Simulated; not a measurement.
Reactions of CH₆Cl₂SSi₂, SMILES `C[SiH](Cl)S[SiH2]Cl`.

Calculated with an electronic-structure code (gas phase, PBE0-D4/def2-TZVP geometries, no zero-point term in ΔE). CBS: MP2 limit from def2 TZ/QZ plus the TZ coupled-cluster correction, frozen cores. This one scheme is used for every species. Functionals use def2-TZVPP. def2 core potentials past Kr. For Ge, In outer-core shells are correlated without core-valence functions, which leaves a few kJ/mol of doubt a bond. Scalar relativity is left out up to krypton. Each species was taken in one conformer, which may not be the lowest. Close contacts that the SMILES don't draw, and that count in the energies: Cl···B 2.09 Å in `BC(C)(C)Cl`.

```csv
reaction,CCSD(T)/CBS(def2) (kJ/mol)
`C[SiH](Cl)S[SiH2]Cl` + `NCF` → `FCN[SiH2]Cl` + `C[SiH](S)Cl`,16
`C[SiH](Cl)S[SiH2]Cl` + CH₃OH → `CO[SiH2]Cl` + `C[SiH](S)Cl`,?
`C[SiH](Cl)S[SiH2]Cl` + `C=[CH][In]([F])[Cl]` → `C=C[SiH](Cl)S[SiH2]Cl` + `[CH3][In]([F])[Cl]`,-5
`C[SiH](Cl)S[SiH2]Cl` + `[CH3][Ge]([OH])([OH])[Cl]` → `C[O][Ge]([CH3])([OH])[Cl]` + `Cl[SiH2]S[SiH2]Cl`,110
`C[SiH](Cl)S[SiH2]Cl` + `CC1=C(F)C1C` → `C[Si@@H](Cl)S[Si@@H](F)Cl` + `CC1=CC1C`,-240
`C[SiH](Cl)S[SiH2]Cl` + `BCBC` → `BCB(C)C` + `Cl[SiH2]S[SiH2]Cl`,4
`C[SiH](Cl)S[SiH2]Cl` + `CCCF` → `C[SiH](Cl)CF` + `CCS[SiH2]Cl`,109
`C[SiH](Cl)S[SiH2]Cl` + `BC(C)(C)Cl` → `Cl[SiH2]S[SiH](Cl)Cl` + `BC(C)(C)C`,?
`C[SiH](Cl)S[SiH2]Cl` + `N=C=O` → `C[SiH](Cl)N=C=O` + `S[SiH2]Cl`,-28
`C[SiH](Cl)S[SiH2]Cl` + `O[SiH2]F` → `F[SiH2]O[SiH2]Cl` + `C[SiH](S)Cl`,?
```

Task: Fill in the missing values. (Best estimate.)

Result: The calculation gave: `C[SiH](Cl)S[SiH2]Cl` + CH₃OH → `CO[SiH2]Cl` + `C[SiH](S)Cl`: -36.2 kJ/mol; `C[SiH](Cl)S[SiH2]Cl` + `BC(C)(C)Cl` → `Cl[SiH2]S[SiH](Cl)Cl` + `BC(C)(C)C`: -65.0 kJ/mol; `C[SiH](Cl)S[SiH2]Cl` + `O[SiH2]F` → `F[SiH2]O[SiH2]Cl` + `C[SiH](S)Cl`: -48.7 kJ/mol.

Largest T1 diagnostic: 0.018, for `N=C=O`.

Wall times of runs on species here (4 to 16 atoms): PBE0-D4/def2-TZVPP single point (28 runs), 1.1 to 8.5 s each on 2 to 4 threads, plus one NVIDIA H100 GPU for 5 of the runs; PBE0-D4/def2-TZVP vibrational analysis (16 runs), 16 s to 4.4 min each on 2 to 4 threads. They ran on various AMD EPYC, Arm Neoverse and Intel Xeon processors (where recorded). Some hosts and some GPUs were shared with other jobs. The program was a development build.
